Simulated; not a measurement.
Sg II, 105 electrons, occupied as [Rn] 5f14 6d3 7s2. Method: Dirac Kohn-Sham, PBE, spin-unpolarised, spherical densities, point nucleus; open shells fill j = l - 1/2 first; computed with a radial shooting solver on a logarithmic mesh with Libxc functionals.

Normalised radial functions P(r) = r R(r) (large component), r in bohr:

```
   r/bohr * 6s1/2, o 6p1/2, + 5f7/2 (the largest magnitude, 1.18, reaches the edge; | marks zero, & curves that meet)
 0.002251                             +o  *
 0.003609                             + o *
 0.005786                             +  &
 0.009203                             +*  o
  0.01475                           * +    o
  0.02346                        *    +    o
  0.03762                         *   |&
  0.06031                       o     |  +*
  0.09592                        o    |      &
   0.1538                       *     |      o      +
   0.2465                       *     |    o      +
   0.3921                o    +       |              *
   0.6286   +                    *    | o
   0.9997  *    +                     |                        o
    1.603                *   +        |              o
     2.57                           & |  o
    4.087                             &
    6.552                             &
```

6s1/2: eigenvalue -98.880 eV, 5 radial nodes at r = 0.0115, 0.0496, 0.129, 0.280, 0.590 bohr, <r> = 1.08 bohr, 90 % of the charge inside 1.53 bohr. 6p1/2: eigenvalue -68.504 eV, 4 radial nodes at r = 0.0401, 0.121, 0.279, 0.609 bohr, <r> = 1.18 bohr, 90 % of the charge inside 1.69 bohr. 5f7/2: eigenvalue -35.878 eV, 1 radial node at r = 0.335 bohr, <r> = 0.877 bohr, 90 % of the charge inside 1.36 bohr.

Time and hardware: the run behind this took 0.23 s of wall time on one thread (processor not recorded).
